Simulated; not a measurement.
Os9+, 67 electrons, occupied as [Kr] 4d10 4f14 5s2 5p5 (the NIST ground configuration). Method: scalar-relativistic Kohn-Sham, LDA (Slater exchange, Perdew-Zunger correlation), spin-polarised, spherical densities, point nucleus; open shells are filled with parallel spins first (spin-orbit coupling, left out, can overturn this in heavy ions); computed with a radial shooting solver on a logarithmic mesh with Libxc functionals.

Local quantities along the radius. ELF = 1/(1 + alpha^2) is the electron localisation function; alpha = (tau - tau_W)/tau_unif compares the Pauli kinetic energy density with that of the uniform gas (summed over spins). tau is taken from the large components.

```
   r/bohr * ELF (the largest magnitude, 0.999, reaches the edge; | marks zero)
 0.001523 |                                                      *
 0.001745 |                                                      *
 0.002015 |                                                      *
 0.002309 |                                                      *
 0.002645 |                                                      *
 0.003055 |                                                      *
   0.0035 |                                                      *
 0.004009 |                                                      *
  0.00463 |                                                      *
 0.005305 |                                                      *
 0.006078 |                                                      *
 0.007019 |                                                     *
 0.008042 |                                                     *
 0.009213 |                                                    *
  0.01064 |                                                   *
  0.01219 |                                                 *
  0.01397 |                                            *
  0.01613 |                                     *
  0.01848 |                            *
  0.02117 |                     *
  0.02445 |                  *
  0.02801 |                  *
  0.03209 |                      *
  0.03706 |                             *
  0.04246 |                                   *
  0.04865 |                                       *
  0.05618 |                                        *
  0.06437 |                                     *
  0.07375 |                              *
  0.08517 |                     *
  0.09758 |                  *
   0.1118 |                     *
   0.1291 |                              *
   0.1479 |                                    *
   0.1695 |                                       *
   0.1957 |                                   *
   0.2242 |                        *
   0.2569 |               *
   0.2967 |                *
   0.3399 |                           *
   0.3894 |                                    *
   0.4497 |                                      *
   0.5152 |                                    *
   0.5903 |                             *
   0.6817 |                     *
    0.781 |                   *
   0.8948 |                      *
    1.033 |                            *
    1.184 |                                *
    1.356 |                               *
    1.567 |                        *
    1.795 |             *
    2.056 |   *
    2.375 |*
    2.721 *
    3.117 *
```

On this mesh the ELF has minima near r = 0.024, 0.098, 0.26, 0.78 bohr, which separate the shells, and maxima near 0.056 (0.74), 0.17 (0.72), 0.45 (0.71), 1.2 (0.60).

The run behind this took 0.29 s of wall time on one thread of Arm Neoverse V2. The host was shared with other jobs.
